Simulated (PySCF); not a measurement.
Isomers C7H7N2P:

A. SMILES C1C(N2C(C#N)=PC=C2)C1
B. 2-methyl-[1,2,4]diazaphospholo[1,5-a]pyridine
C. SMILES C#Cc1pcnn1CC=C

Spectrum 1. ¹³C{¹H} NMR (computed): δ 188.6 (C), 174.9 (C), 137.5 (CH), 133.1 (CH), 127.2 (CH), 119.3 (CH), 21.6 (CH3).

Spectrum 2. ¹³C{¹H} NMR (computed): δ 142.1 (C), 140.7 (CH), 128.6 (CH), 120.1 (C), 34.0 (CH), 12.9 (CH2).

Spectrum 3. ¹³C{¹H} NMR (computed): δ 167.5 (CH), 158.7 (C), 141.6 (CH), 128.4 (CH2), 105.2 (CH), 80.1 (C), 60.0 (CH2).

Method: shielding tensors at PBE0/pcSseg-1 (GIAO), GFN2-xTB geometry, in PySCF 2.14 (non-relativistic Hamiltonian, fast rotation and ring inversion assumed for equivalent nuclei, one conformer, no solvent model).

Chemical shifts δ = σref − σ; TMS for ¹³C (σref 186.93), all at this level. Splittings of carbon signals by F and P are missing where no couplings were computed. Shifts are as computed. Against solution values, carbons near 30 ppm lie about +3 ppm off and those near 130 ppm about +5 ppm. Of 1211 compounds with measured shifts, 218 miss one by over three times the rms of a fit or turn the order of signals round; such compounds aren't used in these exercises.

Q: Match each spectrum to its structure.

A: 1–B, 2–A, 3–C.

- Spectrum 1 (B): 7 ¹³C signals; δC 133.1 is an aromatic CH; δC 127.2 is an aromatic CH.
- Spectrum 2 (A): 6 ¹³C signals; δC 120.1 is a nitrile carbon; δC 34.0 is a three-membered-ring carbon.
- Spectrum 3 (C): 7 ¹³C signals; δC 167.5 is an aromatic CH next to a ring nitrogen; δC 141.6 is an alkene CH.

Time and hardware: 3 timed runs behind this (PBE0/pcSseg-1 NMR shielding; inputs of 17 atoms) needed 37 to 42 s of wall time each, on one thread of Arm Neoverse V1 (where recorded). Some hosts were shared with other jobs.
